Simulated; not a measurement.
Isolated molecules relaxed with PBE0-D4/def2-TZVP; ΔE leaves out vibrations. CCSD(T)/CBS adds triple-zeta CCSD(T) − MP2 to the extrapolated MP2 energy (def2 sets, frozen cores). Functionals use def2-TZVPP. Each species was taken in one conformer, which may not be the lowest.

`F[SiH](F)C#C[SiH3]` + `OBCO` → `OCBO[SiH3]` + `C#C[SiH](F)F`  (ligand exchange at the Si–C bond)

```tsv
species	PBE0-D4 energy (Eh)
`F[SiH](F)C#C[SiH3]`	-856.98605
`OBCO`	-216.29853
`OCBO[SiH3]`	-506.90427
`C#C[SiH](F)F`	-566.39141
```

(1) Work out ΔE.

Largest T1 diagnostic among the species: 0.013.

## Answers

(1) ΔE = (-506.90427) + (-566.39141) − (-856.98605) − (-216.29853) = -0.01110 Eh = -29.1 kJ/mol. CCSD(T)/CBS gives -40.1 kJ/mol.

From PBE to PBE0 (25 % exact exchange), in def2-TZVPP and without D4, ΔE moves by −6.3 kJ/mol. In def2-TZVPP, CCSD(T) changes the Hartree–Fock value by +18.9 kJ/mol (the triples alone add +3.6 kJ/mol) and MP2 changes it by +19.8 kJ/mol.

Wall times of runs on species here: CCSD(T)/def2-TZVPP single point (4 runs), 29 s to 3.3 min each. They ran on 2 to 4 threads of Arm Neoverse V1 or Arm Neoverse V2 (where recorded). Some shared hosts; development build.
